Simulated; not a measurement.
Program: an electronic-structure code. Geometries: PBE0-D4/def2-TZVP. ΔE: electronic, gas phase. CCSD(T)/CBS adds triple-zeta CCSD(T) − MP2 to the extrapolated MP2 energy (def2 sets, frozen cores). This one scheme is used for every species. Functionals use def2-TZVPP. One conformer a species, not always the lowest.

`[SiH3][SiH2]N[SiH2]Cl` + `CNC(C)C` → `CC(C)N(C)[SiH2]Cl` + `N[SiH2][SiH3]`  (ligand exchange at the Si–N bond)

Problem. Is it downhill or uphill in electronic energy at CCSD(T)/CBS, and by how much? (Estimate.)

Solution. The program gave: Uphill: ΔE = +7.7 kJ/mol.

Problem. What do these levels give: B97M-V, r2SCANh-D4, BHLYP-D4, ωB97X-V, revPBE, BLYP, r2SCAN0, BHLYP, CAM-B3LYP, HF/def2-TZVPP, HF/def2-QZVPP, MP2/def2-QZVPP? (Estimate.)

Solution. The calculation gave: B97M-V 8.2, r2SCANh-D4 8.5, BHLYP-D4 9.5, ωB97X-V 7.4, revPBE 9.8, BLYP 8.3, r2SCAN0 10.1, BHLYP 10.7, CAM-B3LYP 8.5, HF/def2-TZVPP 14.9, HF/def2-QZVPP 15.1, MP2/def2-QZVPP 5.0 kJ/mol.

Largest T1 diagnostic among the species: 0.011.

Leaving LDA and LC-ωPBE aside and taking each functional with its dispersion term where it has one, the values, not all of them listed here, spread over 5.3 kJ/mol, from BLYP-D4 to BHLYP-D4. LDA lies −4.2 kJ/mol from PBE without D4. The D4 term adds −3.0 kJ/mol with B3LYP and −2.0 kJ/mol with PBE0; it sums over pairs of atoms, weighted by their polarisabilities, and B3LYP, whose exchange is more repulsive, gets the larger term.

B3LYP here is the variant with VWN-RPA as its local correlation; programs differ in this.

Wall times of runs on species here (10 to 19 atoms): BLYP-D4/def2-TZVPP single point (4 runs), 1.7 to 4.5 s each on 2 to 4 threads, plus one NVIDIA H100 GPU for one of the runs; PBE0-D4/def2-TZVP vibrational analysis (2 runs), 3.5 to 6.3 min each on 4 threads. The processor wasn't recorded. Some GPUs were shared, so the times are rough. The program was a development build.
